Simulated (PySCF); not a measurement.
**The 43-electron isoelectronic series, spin-free X2C**

Calculated with PySCF 2.14 from differences of total energies of unrestricted determinants, without spin-orbit coupling. Each ion has its own even-tempered basis scaled to its charge (21s15p10d4f4g for the first); frozen: [Ar] 3d10. Ionisation energies in eV.

```json
{"ion": "La¹⁴⁺", "configuration": "[Kr] 4d7 (4F)", "UHF": "363.57", "NIST (with spin-orbit, Breit and QED)": "364 ± 3 (t)"}
{"ion": "Pm¹⁸⁺", "configuration": "[Kr] 4d7 (4F)", "UHF": "534.20", "NIST (with spin-orbit, Breit and QED)": "534 ± 3 (t)"}
{"ion": "Dy²³⁺", "configuration": "[Kr] 4d7 (4F)", "UHF": "787.30", "NIST (with spin-orbit, Breit and QED)": "786 ± 4 (t)"}
{"ion": "Tm²⁶⁺", "configuration": "[Kr] 4d7 (4F)", "UHF": "960.06", "NIST (with spin-orbit, Breit and QED)": "958 ± 4 (t)"}
{"ion": "Yb²⁷⁺", "configuration": "[Kr] 4d7 (4F)", "UHF": "1021.1", "NIST (with spin-orbit, Breit and QED)": "1019 ± 4 (t)"}
{"ion": "Fr⁴⁴⁺", "configuration": "[Kr] 4d7 (4F)", "UHF": "2328.9", "NIST (with spin-orbit, Breit and QED)": "2317 ± 4 (t)"}
{"ion": "Ac⁴⁶⁺", "configuration": "[Kr] 4d7 (4F)", "UHF": "2516.6", "NIST (with spin-orbit, Breit and QED)": "2503 ± 4 (t)"}
{"ion": "Np⁵⁰⁺", "configuration": "[Kr] 4d7 (4F)", "UHF": "2913.4", "NIST (with spin-orbit, Breit and QED)": "2894 ± 4 (t)"}
{"ion": "Am⁵²⁺", "configuration": "[Kr] 4d7 (4F)", "UHF": "3122.6", "NIST (with spin-orbit, Breit and QED)": "3101 ± 4 (t)"}
{"ion": "Cm⁵³⁺", "configuration": "[Kr] 4d7 (4F)", "UHF": "3229.8", "NIST (with spin-orbit, Breit and QED)": "3207 ± 5 (t)"}
```

Each ion has its own basis, so a series isn't perfectly smooth.

NIST values marked (s) are semi-empirical, (t) theoretical. Open shells are high-spin determinants of the terms that Hund's rules give; for the heavier ions, far from LS coupling, these are not the ground levels.

Spin-orbit coupling of the open shells is absent from the calculated values and included in NIST's; it grows fast with Z.
